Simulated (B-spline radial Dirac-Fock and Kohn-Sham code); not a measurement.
Auger parameter of francium: the L3 level and its strongest L3-MM line

These are calculated numbers from a B-spline atomic structure program; the model is Dirac-Fock ΔSCF + Breit + QED. The modified Auger parameter α′ is the binding energy plus the kinetic energy of the Auger electron; it does not depend on the energy zero. For free ions it tends to fall with charge, since less charge screens the final holes.

| species | configuration | binding 2p3/2 (eV) | Auger line | kinetic (eV) | α′ (eV) |
| --- | --- | --- | --- | --- | --- |
| Fr | [Rn] 7s1 | 15031.8 | M4M5 J=4 | 8790.7 | 23822.5 |
| Fr | [Rn] 7p1 | 15033.1 | M4M5 J=4 | 8789.5 | 23822.6 |
| Fr⁺ | [Xe] 4f14 5d10 6s2 6p6 | 15037.6 | M4M5 J=4 | 8783.7 | 23821.3 |
| Fr⁺ (Watson 1.6 Å) | [Xe] 4f14 5d10 6s2 6p6 | 15029.3 | M4M5 J=4 | 8792.3 | 23821.6 |
| Fr⁺ (Watson 1.8 Å) | [Xe] 4f14 5d10 6s2 6p6 | 15029.9 | M4M5 J=4 | 8791.5 | 23821.4 |
| Fr²⁺ | [Xe] 4f14 5d10 6s2 6p5 | 15049.3 | M4M5 J=4 | 8770.9 | 23820.2 |
| Fr³⁺ | [Xe] 4f14 5d10 6s2 6p4 | 15061.8 | M4M5 J=4 | 8757.4 | 23819.2 |
| Fr⁴⁺ | [Xe] 4f14 5d10 6s2 6p3 | 15075.2 | M4M5 J=4 | 8743.2 | 23818.4 |
| Fr⁵⁺ | [Xe] 4f14 5d10 6s2 6p2 | 15089.3 | M4M5 J=4 | 8728.3 | 23817.6 |
| Fr⁶⁺ | [Xe] 4f14 5d10 6s2 6p1 | 15104.2 | M4M5 J=4 | 8712.8 | 23816.9 |
| Fr⁷⁺ | [Xe] 4f14 5d10 6s2 | 15119.6 | M4M5 J=4 | 8696.7 | 23816.3 |

Timing: 6 of the runs behind this took 44 s to 1.7 min of wall time each (median 66 s), on one thread of various Arm Neoverse and Intel Xeon processors. The hosts were shared, so the times are rough.
